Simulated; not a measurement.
Species: CH3Br3Si (charge 0, singlet). SMILES: C[Si](Br)(Br)Br

Atoms: Si1, C2, Br3, Br4, Br5, H6, H7, H8. Bonds: Si1-C2, Si1-Br3, Si1-Br4, Si1-Br5, C2-H6, C2-H7, C2-H8.

Optimised bond lengths (Å) and angles (degrees) at several levels: r2SCAN/def2-TZVP with the program; PBE0/def2-TZVP with the program; wB97X-V/def2-TZVP with the program.

| coordinate | r2SCAN/def2-TZVP | PBE0/def2-TZVP | wB97X-V/def2-TZVP |
|---|---|---|---|
| Si1-C2 | 1.847 | 1.847 | 1.847 |
| Si1-Br3 | 2.214 | 2.210 | 2.205 |
| C2-H6 | 1.092 | 1.092 | 1.093 |
| C2-Si1-Br3 | 110.2 | 110.3 | 110.3 |
| Br3-Si1-Br4 | 108.8 | 108.6 | 108.6 |
